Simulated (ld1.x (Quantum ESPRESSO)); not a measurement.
**Transferability test, PAW potential for rhodium (Rh)**

```json
{"Element": "rhodium (Rh)", "Generator": "ld1.x (Quantum ESPRESSO) 7.5", "Type": "PAW", "Functional": "BLYP", "Relativity": "fully relativistic", "Frozen core": "[Ar] 3d10 4s2", "Valence charge": "15", "Reference configuration": "4p6 4d8 5s0.5 5p0.5", "Partial waves": "5s (bound): rcut 2.65, rcutus 2.90 bohr; 5s channel at -0.05 Ry: rcut 2.65, rcutus 2.90 bohr; 4p (bound): rcut 1.75, rcutus 1.95 bohr; 5p (bound): rcut 1.75, rcutus 1.95 bohr; 4d (bound): rcut 1.35, rcutus 1.50 bohr; 4d channel at 0.05 Ry: rcut 1.35, rcutus 1.50 bohr; 4f channel at 0.25 Ry: rcut 2.60, rcutus 2.75 bohr", "Local potential": "all-electron potential smoothed inside 1.30 bohr (lloc = -1)", "Core correction": "Bessel-smoothed model core, default radius (core density twice the valence density)", "Augmentation charge": "PSQ, inside the norm-conserving radii"}
```

Open shells are filled in proportion to 2j + 1 (rel_dist='average').

Energies are relative to the spin-unpolarised reference configuration 4p6 4d8 5s0.5 5p0.5; without spin polarisation the order of configurations can differ from experiment.

```tsv
valence configuration	charge	ΔE all-electron (eV)	error AE − PS (meV)
4p6 4d8 5s1 5p0	0	-1.767	0.0
4p6 4d8 5s0 5p0	+1	5.782	+0.2
4p6 4d7 5s0 5p0	+2	25.222	+9.1
4p6 4d6 5s0 5p0	+3	57.618	+71
4p6 4d7 5s1 5p0	+1	9.237	+7.7
4p6 4d8 5s0.5 5p0	+0.5	1.179	0.0
4p6 4d8 5s0 5p1	0	1.860	0.0
```

The ghost test of this file was not conclusive.

Cost: the run behind this needed 3.2 s of wall time on one thread (processor not recorded).
